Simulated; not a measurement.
The fermium ion Fm48+, 52 electrons, occupied as [Kr] 4d10 4f6. Calculated with a radial shooting solver on a logarithmic mesh with Libxc functionals: scalar-relativistic Kohn-Sham, BLYP, spin-polarised, spherical densities, finite nucleus; open shells are filled with parallel spins first (spin-orbit coupling, left out, can overturn this in heavy ions); Fermi nuclear charge, rms radius 5.89 fm (estimated from 0.836 A^(1/3) + 0.57 fm).

Unscreened Slater integrals over Kohn-Sham orbitals (cm^-1). They are taken over the spin-up orbitals.

F0(4f,4f): 732270
F2(4f,4f): 392530
F4(4f,4f): 257400
F6(4f,4f): 188740
F0(4f,4d): 694970
F2(4f,4d): 345840
F4(4f,4d): 224440
G1(4f,4d): 350210
G3(4f,4d): 243200
G5(4f,4d): 179180
F0(4f,4p): 697950
F2(4f,4p): 352050
G2(4f,4p): 277520
G4(4f,4p): 204300
F0(4f,4s): 726270
G3(4f,4s): 260850
F0(4d,4d): 674850
F2(4d,4d): 343450
F4(4d,4d): 233640
F0(4d,4p): 676710
F2(4d,4p): 346090
G1(4d,4p): 432120
G3(4d,4p): 276110
F0(4d,4s): 699960
G2(4d,4s): 347550
F0(4p,4p): 680460
F2(4p,4p): 353460
F0(4p,4s): 703500
G1(4p,4s): 466460
F0(4s,4s): 730350

Derived for the open shells (J is the average intra-shell exchange parameter used in DFT+U). 4f: F4/F2 = 0.656, F6/F2 = 0.481, J = (286 F2 + 195 F4 + 250 F6)/6435 = 32580 cm^-1.

Time and hardware: the calculation behind this needed 0.27 s of wall time on one thread (processor not recorded).
